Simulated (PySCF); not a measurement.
Cartesian coordinates in Å; atom numbers follow the order of the lines, from 1:
```xyz
18

Ga    0.7404   -1.1646   -1.7042
C     1.3881   -2.2371   -3.2159
Se   -1.4198   -1.6962   -1.0103
Ga   -1.9837   -0.4157    0.8531
C    -3.7667   -0.7788    1.5906
Se   -0.7679    1.2389    1.9553
Ga    1.2652    1.5894    0.8760
C     2.3692    3.0179    1.6466
Se    2.2097    0.4712   -0.9361
H     2.4749   -2.1374   -3.3443
H     0.8918   -1.8890   -4.1359
H     1.1294   -3.2964   -3.0719
H    -3.8726   -0.3563    2.5996
H    -3.9543   -1.8622    1.6243
H    -4.5269   -0.3231    0.9365
H     3.0327    2.5863    2.4128
H     2.9954    3.4895    0.8756
H     1.7389    3.7806    2.1261
```

Geometry: PBE0-D3(BJ)/def2-SVP; GIAO shifts from PySCF, gas phase, non-relativistic, averaged over equivalent atoms.

At PBE0/pcSseg-1 (pcSseg-2 on Ga) (408 basis functions):
| atoms | δ (ppm) |
| --- | --- |
| Ga1/Ga4/Ga7 | 683.2 |
| C2/C5/C8 | 6.8 |
| Se3/Se6/Se9 | -149.2 |
| H10/H11/H12/H13/H14/H15/H16/H17/H18 | 0.63 |

δ = σ(ref) − σ, references computed at the same level: [Ga(H2O)6]3+ for 71Ga (σref 1817.03); 13C (σref 184.41) and 1H (σref 31.27) vs TMS; Me2Se for 77Se (σref 1769.71).

Estimate the result of repeating the calculation with PBE/pcSseg-1 (pcSseg-2 on Ga).

Results:


```csv
atoms,δ at PBE/pcSseg-1 (pcSseg-2 on Ga),change
Ga1/Ga4/Ga7,691.6,+8.4
C2/C5/C8,9.6,+2.8
Se3/Se6/Se9,-88.8,+60.4
H10/H11/H12/H13/H14/H15/H16/H17/H18,0.73,+0.10
```

References, each an isolated molecule treated in the same way: 71Ga (σref 1747.17) vs [Ga(H2O)6]3+; 13C (σref 180.03) and 1H (σref 31.20) against TMS; Me2Se for 77Se (σref 1669.66).

The largest change is at Se3/Se6/Se9 (selenium bonded to 2 Ga). Cost: 408 basis functions.

Relativistic effects, spin–orbit coupling among them, are left out; they matter for Ga, Se and for the light atoms bonded to it.

Wall time of the runs with 18 atoms in the input: PBE/pcSseg-1 Ga:pcSseg-2 NMR shielding, 83 s; PBE0/pcSseg-1 Ga:pcSseg-2 NMR shielding, 1.8 min. They ran on 2 threads of AMD EPYC 9R45. Each time covers all that its run computed. The hosts were shared with other jobs, which can slow a run.
